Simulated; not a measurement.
Values are calculated unless marked as measured or tabulated.
Initial-state core-level shifts of neutral dubnium when its valence configuration changes from [Rn] 5f14 6d3 7s2. Level of theory: Dirac Kohn-Sham, PBE, spin-unpolarised, spherical densities, finite nucleus; open shells fill j = l - 1/2 first; Fermi nuclear charge, rms radius 5.96 fm (estimated from 0.836 A^(1/3) + 0.57 fm) (a radial shooting solver on a logarithmic mesh with Libxc functionals). Shifts are changes of the shell-averaged eigenvalues in eV (positive: less bound); the change of the density at the nucleus, which sets a Mossbauer isomer shift, is in e/bohr^3, on a base of 1.878e+07.

valence                    3d       4s       4p       4f  density at nucleus
5f14 6d4 7s1           +1.091   +1.082   +1.083   +1.083                -607
5f14 6d2 7s2 7p1       -2.581   -2.574   -2.574   -2.573                +199
5f12 6d6 7s1          -13.319  -13.183  -13.125  -13.240                +267
5f14 6d3 7p2           -2.301   -2.309   -2.309   -2.309               -1012
5f11 6d7 7s1          -20.923  -20.668  -20.572  -20.754                +731
5f14 6d3 7s1 7p1       -1.189   -1.193   -1.193   -1.193                -486
5f14 6d2 7s1.5 7p1.5   -3.167   -3.161   -3.162   -3.160                 -60
5f13 6d4 7s2           -6.860   -6.802   -6.776   -6.832                +460
5f14 6d1 7s2 7p2       -5.356   -5.335   -5.337   -5.334                +436

Timing: 10 timed runs behind this took 0.24 to 0.25 s of wall time each (median 0.25 s), on one thread (processor not recorded).
